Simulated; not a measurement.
Reactions of `BO[SiH2]B`.

Computed with an electronic-structure code on PBE0-D4/def2-TZVP structures; ΔE is electronic, products minus reactants. CBS: MP2 limit from def2 TZ/QZ plus the TZ coupled-cluster correction, frozen cores. This one scheme is used for every species. For Ge outer-core shells are correlated without core-valence functions, which leaves a few kJ/mol of doubt a bond. Scalar relativity is left out up to krypton. One conformer a species, not always the lowest.

(1) Order these by ΔE at CCSD(T)/CBS, lowest first. (An estimate is asked.)
A. `BO[SiH2]B` + `OC[SiH2]Cl` → `BOC[SiH2]Cl` + `BO[SiH3]`
B. `BO[SiH2]B` + `C[NH][GeH3]` → `B[N](C)[GeH3]` + `B[SiH2]O`
C. `BO[SiH2]B` + NH₃ → `B[SiH2]N` + `BO`

Largest T1 diagnostic: 0.014, for `BO`.

## Answers

(1) A (-172.8 kJ/mol), B (-17.1 kJ/mol), C (+40.1 kJ/mol).

Wall-clock times of runs on species here: PBE0-D4/def2-TZVP vibrational analysis (9 runs), 7.5 s to 2.8 min each. They ran on 2 to 4 threads of various AMD EPYC and Arm Neoverse processors (where recorded), plus one NVIDIA H100 GPU for one of the runs. Some shared hosts and GPUs; development build.
